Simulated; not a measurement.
Input (SVWN5/def2-TZVP):

Input:
```yaml
crystal:
  periodic: [false, false, false]
  atoms:
    - {symbol: Al, position_ang: [-0.00000000, -0.00000000, -1.71036253]}
    - {symbol: O, position_ang: [0.00000000, 0.00000000, 0.00000000]}
    - {symbol: Al, position_ang: [0.00000000, 0.00000000, 1.71036253]}
basis:
  gaussian:
    orbitals: def2-TZVP
hamiltonian:
  xc: {name: SVWN5}
relax: {f_tol: 0.003, max_steps: 100}
```

Output:

```
Functional definition: SVWN5
integrals: 0.03 GiB planned
669 factors; their error is unknown
mean field: 0.24 GiB planned
mean field evaluation 1: about -15162.6347 eV, gradient 7.8e1 eV
mean field evaluation 2: about -14988.3012 eV, gradient 1.9e2 eV
mean field evaluation 4: about -15173.0635 eV, gradient 6.4e0 eV
mean field evaluation 8: about -15173.2429 eV, gradient 1.0e-1 eV
mean field -15173.24296344 eV, -557.6063941130 hartree, gradient 5.6e-5 eV, S^2 0.000000; 0 other end points of the search recorded, 0 dependent functions left out
the calculation of the forces begins
reference -15173.24299217 eV, -557.6063951687 hartree; 17, 17 occupied and 88, 88 virtual orbitals, 669 factors
relax step   1: F+E_penalty+E_count = -15173.24296344 eV  Δ(F+E_penalty+E_count) = +0.000e0 eV  max|allowed force component| = 1.625e-1 eV/Å  Δτ_max = 0.0000 Å  (25 SCF iters, accepted)
these checks for a lower state are left out or cut short: starts, cluster_reference, orbital_swaps, neighbouring_geometries, increment
integrals: 0.03 GiB planned
669 factors; their error is unknown
mean field: 0.24 GiB planned
mean field evaluation 16: about -15173.2502 eV, gradient 2.0e-1 eV
mean field -15173.24366558 eV, -557.6064199161 hartree, gradient 7.2e-5 eV, S^2 0.000000; 0 other end points of the search recorded, 0 dependent functions left out
the calculation of the forces begins
reference -15173.24369429 eV, -557.6064209711 hartree; 17, 17 occupied and 88, 88 virtual orbitals, 669 factors
relax step   2: F+E_penalty+E_count = -15173.24366558 eV  Δ(F+E_penalty+E_count) = -7.021e-4 eV  max|allowed force component| = 9.581e-2 eV/Å  Δτ_max = 0.0027 Å  (24 SCF iters, accepted)
these checks for a lower state are left out or cut short: starts, cluster_reference, orbital_swaps, neighbouring_geometries, increment
integrals: 0.03 GiB planned
669 factors; their error is unknown
mean field: 0.24 GiB planned
mean field -15173.24403407 eV, -557.6064334581 hartree, gradient 8.0e-5 eV, S^2 0.000000; 0 other end points of the search recorded, 0 dependent functions left out
the calculation of the forces begins
reference -15173.24406275 eV, -557.6064345120 hartree; 17, 17 occupied and 88, 88 virtual orbitals, 669 factors
relax step   3: F+E_penalty+E_count = -15173.24403407 eV  Δ(F+E_penalty+E_count) = -3.685e-4 eV  max|allowed force component| = 1.263e-3 eV/Å  Δτ_max = 0.0039 Å  (24 SCF iters, accepted)
integrals: 0.03 GiB planned
669 factors; their error is unknown
mean field: 0.24 GiB planned
mean field evaluation 32: about -15170.8423 eV, gradient 2.9e1 eV
mean field -15173.24403407 eV, -557.6064334581 hartree, gradient 8.0e-5 eV, S^2 0.000000; 1 other end points of the search recorded, 0 dependent functions left out
the calculation of the forces begins
reference -15173.24406275 eV, -557.6064345120 hartree; 17, 17 occupied and 88, 88 virtual orbitals, 669 factors
Total energy: -15173.24406275 eV, -557.6064345120 hartree
Atom 0 at    -0.000000     0.000000    -1.703763 Å, force     0.000000    -0.000000    -0.001263 eV/Å
Atom 1 at     0.000000    -0.000000     0.000000 Å, force    -0.000000     0.000000    -0.000000 eV/Å
Atom 2 at    -0.000000     0.000000     1.703763 Å, force    -0.000000    -0.000000     0.001263 eV/Å
Dipole moment:     0.000000     0.000000     0.000000 e Å
```
